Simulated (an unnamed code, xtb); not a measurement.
One start relaxed at several levels (xtb for GFN2-xTB, else the unnamed code in def2-SVP; the unnamed code runs unrestricted): H5O7Si2 (intended: SMILES [O][Si](O)(O)O[Si](O)(O)O), torsions set: Si2-O5-Si6-O7 = 60 deg, O3-Si2-O5-Si6 = 60 deg.

```xyz
14

O     -0.2886     0.5888     2.1349
Si     0.8852    -0.2157     1.4511
O      0.8394    -1.8298     1.3452
O      2.3776     0.1909     1.9038
O      0.5329     0.4329    -0.0316
Si    -0.6839     0.4359    -1.1197
O     -2.0281     1.0389    -0.4558
O     -0.2559     1.3419    -2.3908
O     -0.7560    -1.1061    -1.5908
H      0.0335    -2.2529     1.0601
H      3.0759    -0.4506     1.8019
H     -2.1315     0.8906     0.4890
H     -0.2476     2.2925    -2.3071
H     -1.3533    -1.3576    -2.2902
```
Charge 0, spin multiplicity 2.

PBE started from a stationary point reached with GFN2-xTB; B3LYP (VWN5) started from a stationary point reached with GFN2-xTB. Bonds are judged by distance (1.2 times the sum of covalent radii, 1.32 for bridging hydrogen, 1.5 where pieces are held stiffly; atoms across a flat four-ring of two O, N, S or halogen bridges, and doubly bridged s-block atoms, are not joined).

The multiplicity alone is fixed; the levels may sit in different spatial states.

```json
[
 {"level": "GFN2-xTB", "first stationary point": "minimum", "lowering from it (kcal/mol)": "0.0", "final structure": "same bonds", "point group": "C1", "O–Si bonds (Å)": "1.580 to 1.667", "O–H bonds (Å)": "0.953 to 0.961", "lowest mode (cm⁻¹)": "41", "rough cost (core-s, shared machine)": "-"},
 {"level": "PBE", "first stationary point": "minimum", "lowering from it (kcal/mol)": "0.0", "final structure": "same bonds", "point group": "C1", "O–Si bonds (Å)": "1.649 to 1.691", "O–H bonds (Å)": "0.973 to 0.987", "lowest mode (cm⁻¹)": "53", "rough cost (core-s, shared machine)": "600 (from a pre-relaxed start)"},
 {"level": "B3LYP (VWN5)", "first stationary point": "minimum", "lowering from it (kcal/mol)": "0.0", "final structure": "same bonds", "point group": "C1", "O–Si bonds (Å)": "1.636 to 1.684", "O–H bonds (Å)": "0.965 to 0.974", "lowest mode (cm⁻¹)": "47", "rough cost (core-s, shared machine)": "1000 (from a pre-relaxed start)"}
]
```

GFN2-xTB: This xTB method has no spin polarisation; the multiplicity only sets the occupations.
PBE, B3LYP (VWN5): At the end point <S²> = 0.75.
